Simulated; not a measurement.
Results of a calculation; reference values are marked as such.
Species: Rg. Configuration: [Rn] 5f14 6d10 7s0.5 7d0.5 (fractional occupations, a model configuration). Code: a radial shooting solver on a logarithmic mesh with Libxc functionals. Model: Dirac Kohn-Sham, PBEsol, spin-unpolarised, spherical densities, finite nucleus; open shells are shared between the two j in proportion to 2j + 1; Fermi nuclear charge, rms radius 6.05 fm (estimated from 0.836 A^(1/3) + 0.57 fm).

Normalised radial functions P(r) = r R(r) (large component), r in bohr:

```
   r/bohr * 6p3/2, o 7d5/2 (the largest magnitude, 1.04, reaches the edge; | marks zero, & curves that meet)
 0.001131                             &
  0.00136                             &
 0.001635                             &
 0.001965                             &
 0.002362                             &
 0.002839                             &
  0.00344                             o*
 0.004135                             o*
 0.004971                             o*
 0.005975                             o *
 0.007182                             o *
 0.008633                             o  *
  0.01038                             o  *
  0.01247                             o   *
  0.01499                             o    *
  0.01802                             o    *
  0.02166                             o     *
  0.02604                             o     *
   0.0313                             o    *
  0.03762                             o   *
  0.04522                             o*
  0.05436                           * o
  0.06534                        *    o
  0.07853                      *      o
   0.0944                     *       o
   0.1135                        *    o
   0.1364                             &
   0.1653                             o     *
   0.1986                             o         *
   0.2388                             o        *
    0.287                             o  *
    0.345                      *      o
   0.4147               *             o
   0.4985               *             o
   0.5992                       *     o
   0.7202                             o      *
   0.8657                             o                   *
    1.041                            o|                          *
    1.251                            o|                          *
    1.503                            o|                     *
    1.807                            o|              *
    2.172                             o       *
    2.611                             o   *
    3.139                             o *
    3.773                             *o
    4.535                             * o
    5.451                             * o
    6.552                             *  o
    7.939                             *   o
    9.543                             *    o
    11.47                             *     o
    13.79                             *      o
    16.57                             *      o
    19.92                             *     o
    23.95                             *   o
    28.78                             * o
     34.6                             *o
    41.59                             &
    49.99                             &
```

6p3/2: eigenvalue -51.499 eV, 4 radial nodes at r = 0.0491, 0.136, 0.304, 0.653 bohr, <r> = 1.27 bohr, 90 % of the charge inside 1.82 bohr. 7d5/2: eigenvalue -0.435 eV, 4 radial nodes at r = 0.123, 0.312, 0.734, 2.59 bohr, <r> = 15.9 bohr, 90 % of the charge inside 22.6 bohr.

Time and hardware: the run behind this took 0.41 s of wall time on one thread (processor not recorded).
